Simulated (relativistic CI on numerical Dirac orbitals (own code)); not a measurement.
**Ds X: computed level list**

Computed by Dirac-Coulomb-Breit CI, orbitals from a KLI potential per configuration, model QED, unscaled Slater integrals (own radial code, finite nucleus).

CI space (outside the closed core [Xe] 4f14 5d10 6s2): 5f14 6p6 6d, 5f14 6p6 7s, 5f14 6p6 6f, 5f14 6p6 7p, 5f14 6p5 6d2, 5f14 6p6 6g, 5f14 6p6 7d, 5f14 6p6 8s, 5f13 6p6 6d2, 5f14 6p6 5g, 5f14 6p6 8p, 5f14 6p5 6d 7s. Double excitations out of closed p, d and f shells are left out; levels of such configurations are missing from the list, as are those of other unlisted configurations, and high levels can miss mixing partners.

The lowest level is 5f14 6p6 6d 2D_3/2, with 100 % of that term; Hund's rules for 5f14 6p6 6d give 2D with J = 3/2, in agreement.

```tsv
No.	Configuration	Term	J	E (cm⁻¹)	%	Lifetime (s)
1	5f14 6p6 6d	2D	3/2	0	100	
2	5f14 6p6 6d	2D	5/2	31837	100	2.89e-03
3	5f14 6p6 7s	2S	1/2	129594	100	7.23e-05
4	5f14 6p6 7p	2P°	1/2	228337	98	6.11e-11
5	5f14 6p6 7p	2P°	3/2	320617	99	2.80e-11
6	6p5 6d2(3F)	4D°	1/2	352132	89	3.86e-09
7	6p5 6d2(3F)	4D°	3/2	352861	52	1.30e-08
8	6p5 6d2(3F)	4F°	5/2	361664	39	1.53e-09
9	6p5 6d2(3F)	4G°	7/2	368534	33	1.16e-09
10	6p5 6d2(3F)	4D°	5/2	377103	29	2.34e-10
11	5f14 6p6 6f	2F°	5/2	384338	51	1.17e-10
12	5f14 6p6 6f	2F°	7/2	384396	36	1.18e-10
13	6p5 6d2(3P)	4P°	3/2	384514	35	2.13e-09
14	6p5 6d2(3F)	4G°	9/2	389010	69	5.42e-03
15	5f14 6p6 6f	2F°	7/2	393184	40	6.48e-11
16	6p5 6d2(1D)	2D°	3/2	393412	41	7.53e-10
17	6p5 6d2(3F)	2F°	5/2	394983	37	1.34e-09
18	6p5 6d2(3F)	4G°	11/2	398137	57	8.66e-02
19	6p5 6d2(3F)	2G°	7/2	403363	33	4.22e-10
20	6p5 6d2(3P)	4P°	1/2	406163	30	2.04e-08
21	6p5 6d2(1D)	2F°	7/2	411803	36	2.99e-09
22	6p5 6d2(1D)	2D°	5/2	413347	41	1.12e-09
23	6p5 6d2(3P)	2D°	3/2	417008	36	3.01e-09
24	6p5 6d2(3F)	2G°	9/2	418145	50	4.08e-03
25	6p5 6d2(1G)	2H°	11/2	424279	57	2.07e-03
26	6p5 6d2(3P)	2D°	5/2	427677	52	6.58e-09
27	6p5 6d2(1G)	2G°	9/2	437100	58	1.08e-03
28	6p5 6d2(1D)	2F°	7/2	439003	50	6.98e-11
29	6p5 6d2(1D)	2P°	1/2	440646	57	1.93e-10
30	6p5 6d2(3P)	2D°	3/2	445087	45	1.05e-11
```

Energies count from the lowest computed level; ° marks odd parity; lifetimes are radiative, by E1, M1, E2, M2, E3 decay to levels of this space only. Percentages are summed over parent terms; the parents shown are those of the largest component, closed shells are left out there.

The mean weight of the leading LS term, summed over parents, in these 30 levels is 55 %, and that of the leading jj configuration (from the same eigenvectors) 85 %, so jj coupling describes them better and the LS labels are nominal.

At this charge transitions that keep the count of f electrons are usually good to a few per cent. Terms inside the open d or f shell come out 10 to 20 % too wide with unscaled integrals. Levels and lines within the n = 5 or 6 shells can be off by up to 10 % or somewhat more, and those that change n by about 2 %, since core polarisation is missing. Levels that differ in their count of f electrons can be misplaced by several ten thousand cm⁻¹, since the correlation energy of f electrons is missing or only estimated; rates across such gaps can be off by orders of magnitude.

LS names give the leading component of a level, which can be under half, so a name can repeat, a term be missing and a line seem to break the LS rules.

The run behind this took 2.8 s (wall time) on one thread of Intel Xeon Platinum 8259CL (Skylake/Cascade Lake). The host was shared with other jobs.
